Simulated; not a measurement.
A set of 12 reactions (ligand exchange), with CCSD(T)/CBS values in kJ/mol:

```json
{"reaction": "`C[SiH2][BH][GeH3]` + CH₃NH₂ → `CN[BH][GeH3]` + `C[SiH3]`", "ΔE": "-175.8"}
{"reaction": "`CN[SiH](F)S` + HCl → `CN[SiH](S)Cl` + H–F", "ΔE": "36.1"}
{"reaction": "`C[O][In]([OH])[F]` + H₂S → `C[O][In]([OH])[SH]` + H–F", "ΔE": "-44.4"}
{"reaction": "`O[SiH](Cl)[SiH2][SiH3]` + NH₃ → `N[SiH](O)[SiH2][SiH3]` + HCl", "ΔE": "46.9"}
{"reaction": "`S[SiH2][GeH2][I]` + CH₃OH → `C[O][GeH2][I]` + `[SiH3]S`", "ΔE": "6.8"}
{"reaction": "`F[SiH](F)[SiH](F)F` + CH₃SH → `CS[SiH](F)F` + `F[SiH2]F`", "ΔE": "-100.9"}
{"reaction": "`C=C[Si](N)(N)N` + H–F → `N[Si](N)(N)F` + `C=C`", "ΔE": "-153.7"}
{"reaction": "`F[SiH](F)[SiH](F)F` + `S[SiH2]Cl` → `F[SiH](F)S[SiH2]Cl` + `F[SiH2]F`", "ΔE": "-102.8"}
{"reaction": "`O[BH][SnH2][OH]` + `O[SiH3]` → `[OH][SnH2][O][SiH3]` + `BO`", "ΔE": "-63.5"}
{"reaction": "`C[Si]C(C)C` + NH₃ → `CC(C)[Si]N` + CH₄", "ΔE": "-127.3"}
{"reaction": "`O[SiH2][AlH][SnH3]` + `[SiH3]S` → `[SiH3][S][SnH3]` + `O[SiH2][AlH2]`", "ΔE": "-19.9"}
{"reaction": "`[CH3][Nb]([NH2])([F])=[S]` + HCl → `[CH3][Nb]([F])(=[S])[Cl]` + NH₃", "ΔE": "-66.3"}
```

Isolated molecules relaxed with PBE0-D4/def2-TZVP; ΔE leaves out vibrations. CCSD(T)/CBS adds triple-zeta CCSD(T) − MP2 to the extrapolated MP2 energy (def2 sets, frozen cores). This one scheme is used for every species. DFT in def2-TZVPP. B3LYP here is the variant with VWN-RPA as its local correlation; programs differ in this. def2 core potentials past Kr. For Ge, I, In, Nb, Sn outer-core shells are correlated without core-valence functions, which leaves a few kJ/mol of doubt a bond. Scalar relativity is left out up to krypton. Each species was taken in one conformer, which may not be the lowest.

Problem. Give the mean, mean absolute and largest difference (level minus CCSD(T)/CBS, kJ/mol) for: PBE0-D4, ωB97M-V, PBE, r2SCAN, B3LYP, HF/def2-TZVPP, CCSD/def2-TZVPP, CCSD(T)/def2-TZVPP, HF/def2-QZVPP, MP2/def2-QZVPP, SCS-MP2/def2-QZVPP, HF/CBS(def2), MP2/CBS(def2), CCSD/CBS(def2). (Estimate.)

Solution. The calculation gave: 
| level | mean | mean absolute | largest |
| --- | --- | --- | --- |
| PBE0-D4 | 4.3 | 5.8 | 13.6 |
| ωB97M-V | -0.5 | 3.1 | 6.5 |
| PBE | 7.2 | 7.8 | 19.5 |
| r2SCAN | 0.8 | 4.6 | -8.8 |
| B3LYP | 1.5 | 8.7 | -17.7 |
| HF/def2-TZVPP | -4.8 | 11.4 | -33.4 |
| CCSD/def2-TZVPP | 0.5 | 3.8 | -10.1 |
| CCSD(T)/def2-TZVPP | 0.3 | 2.6 | -8.1 |
| HF/def2-QZVPP | -5.2 | 12.6 | -35.6 |
| MP2/def2-QZVPP | -5.0 | 5.9 | -10.7 |
| SCS-MP2/def2-QZVPP | -4.3 | 5.3 | -12.4 |
| HF/CBS(def2) | -5.3 | 12.7 | -35.8 |
| MP2/CBS(def2) | -5.0 | 6.2 | -11.4 |
| CCSD/CBS(def2) | 0.2 | 1.8 | -5.7 |

The largest T1 diagnostic in the set is 0.023, for `[CH3][Nb]([NH2])([F])=[S]` (customary mark 0.02).

CCSD(T)/CBS is a level of theory with its own doubt, and the functionals carry their triple-zeta basis error, so these figures describe this set and don't rank the functionals.

Wall-clock times of runs on species here (2 to 15 atoms): PBE0-D4/def2-TZVPP single point (39 runs), 0.15 to 9 s each on 2 to 4 threads, plus one NVIDIA H100 GPU for one of the runs; B97M-V/def2-TZVPP single point (34 runs), 0.45 to 25 s each on 2 to 4 threads; CCSD(T)/def2-QZVPP single point (10 runs), 0.75 to 87 s each on 2 to 4 threads, plus one NVIDIA H100 GPU for one of the runs; MP2/def2-QZVPP single point (28 runs), 4.3 to 59 s each on 2 to 4 threads, plus one NVIDIA H100 GPU for 2 of the runs; CCSD(T)/def2-TZVPP single point (39 runs), 0.25 s to 18 min each on 2 to 4 threads, plus one NVIDIA H100 GPU for 2 of the runs; PBE0-D4/def2-TZVP vibrational analysis (34 runs), 1.2 s to 6.6 min each on 2 to 4 threads. They ran on various AMD EPYC, Arm Neoverse and Intel Xeon processors (where recorded). Some hosts and some GPUs were shared, so the times are rough. The program was a development build.
